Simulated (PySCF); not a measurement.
A calculated (TPSS, PySCF 2.14, aug-cc-pwCVTZ-X2C, the spin-free X2C one-electron Hamiltonian (Gaussian nucleus)) atom or ion has these occupied shells.

| shell | electrons | orbital energy (eV) | rms radius, mean of both spins (bohr) |
| --- | --- | --- | --- |
| 1s α | 1 | -103722.0 | 0.0163 |
| 1s β | 1 | -103722.0 | 0.0163 |
| 2s α | 1 | -19056.6 | 0.0661 |
| 2s β | 1 | -19056.6 | 0.0661 |
| 2p α | 3 | -16173.6 | 0.0617 |
| 2p β | 3 | -16173.6 | 0.0617 |
| 3s α | 1 | -4731.1 | 0.168 |
| 3s β | 1 | -4731.1 | 0.168 |
| 3p α | 3 | -3915.5 | 0.173 |
| 3p β | 3 | -3915.5 | 0.173 |
| 3d α | 5 | -3108.0 | 0.158 |
| 3d β | 5 | -3108.0 | 0.158 |
| 4s α | 1 | -1163.0 | 0.365 |
| 4s β | 1 | -1163.0 | 0.365 |
| 4p α | 3 | -894.07 | 0.391 |
| 4p β | 3 | -894.06 | 0.391 |
| 4d α | 5 | -592.03 | 0.413 |
| 4d β | 5 | -592.02 | 0.413 |
| 4f α | 7 | -272.75 | 0.420 |
| 4f β | 7 | -272.74 | 0.420 |
| 5s α | 1 | -242.92 | 0.777 |
| 5s β | 1 | -242.91 | 0.777 |
| 5p α | 3 | -162.32 | 0.874 |
| 5p β | 3 | -162.30 | 0.874 |
| 5d α | 5 | -70.464 | 1.06 |
| 5d β | 5 | -70.428 | 1.06 |
| 6s α | 1 | -36.132 | 1.78 |
| 6s β | 1 | -36.041 | 1.78 |
| 6p α | 3 | -18.060 | 2.21 |
| 6p β | 3 | -17.928 | 2.21 |
| 7s α | 1 | -4.066 | 4.96 |
| 7p α | 1 | -1.865 | 6.68 |

Question: Name the element and its charge.

Answer: Ra (radium, neutral), in [Rn] 7s1 7p1, high-spin 3P determinant (an excited configuration).
